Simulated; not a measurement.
## Which isomer of BF2H2Si gives these data?

These gas-phase data were calculated for one isomer of BF2H2Si at B3LYP-D3(BJ)/6-311G** (harmonic, unscaled wavenumbers; equilibrium rotational constants with average atomic masses):

```
rotational constants            : 9.689, 3.926, 2.804 GHz
all wavenumbers above 1500 cm⁻¹ : 2270, 2244
```

Candidates:

(1) `FB(F)[SiH2]`, a doublet
(2) `B[Si](F)F`, a doublet
(3) `FB[SiH]F`, a doublet

Task: Assign the data to one candidate and say why.

Result: Candidate (1). No mode falls between 2350 and 2900 cm⁻¹, where the B–H stretch of (2), (3) would stand.

The same quantities for all candidates:

|  | rotational constants (GHz) | wavenumbers above 1500 cm⁻¹ | E above the lowest, B3LYP-D3(BJ)/6-311G** (kcal/mol) |
| --- | --- | --- | --- |
| (1) | 9.689, 3.926, 2.804 | 2270, 2244 | 0.0 |
| (2) | 7.915, 5.97, 3.403 | 2732, 2613 | 11.3 |
| (3) | 13.71, 3.221, 2.624 | 2592, 2243 | 13.9 |

Harmonic stretches to hydrogen usually lie a few per cent above observed fundamentals. Each candidate is one conformer. Open shells are spin-unrestricted. Programs: an electronic-structure code.

Timing: 6 timed runs behind this (inputs of 6 atoms) took 17 to 68 s of wall time each (median 56 s), on 2 threads of Intel Xeon Platinum 8259CL (Skylake/Cascade Lake). The hosts were shared with other jobs. The program was a development build.
